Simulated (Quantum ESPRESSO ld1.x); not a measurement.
Values are calculated unless marked as measured or tabulated.
Species: S3+. Configuration: [Ne] 3s2 3p1.

Level of theory: scalar-relativistic Kohn-Sham, BLYP, spin-unpolarised, spherical densities, point nucleus (ld1.x of Quantum ESPRESSO 7.5).

Energy parts (eV):
| part | energy |
|---|---|
| total | -10796.0 |
| kinetic | 10839.4 |
| electron-nucleus | -25212.2 |
| Hartree | 4245.0 |
| exchange-correlation | -668.2 |

Orbitals (lengths in bohr, moments of r in powers of bohr; <r^-3> diverges for s and p1/2; r(max) is where P^2 peaks):
| orbital | occ. | eigenvalue (eV) | <r> | r(max) | <r^-3> | <r^4> |
|---|---|---|---|---|---|---|
| 1s | 2 | -2450.632 | 0.09687 | 0.064 | - | 0.0004121 |
| 2s | 2 | -253.235 | 0.4783 | 0.387 | - | 0.1342 |
| 2p | 6 | -198.402 | 0.4409 | 0.325 | 82.05 | 0.1268 |
| 3s | 2 | -52.132 | 1.519 | 1.34 | - | 10.92 |
| 3p | 1 | -40.189 | 1.665 | 1.44 | 8.753 | 16.82 |

The highest occupied level is 3p at -40.189 eV. The density falls to 0.001 e/bohr^3 at r = 3.11 bohr. Summed over all electrons, <r^2> = 10.52 bohr^2, which gives a Langevin (diamagnetic) susceptibility term of -8.33 x 10^-6 cm^3/mol.

Timing: the calculation behind this took 0.65 s on one thread (processor not recorded).
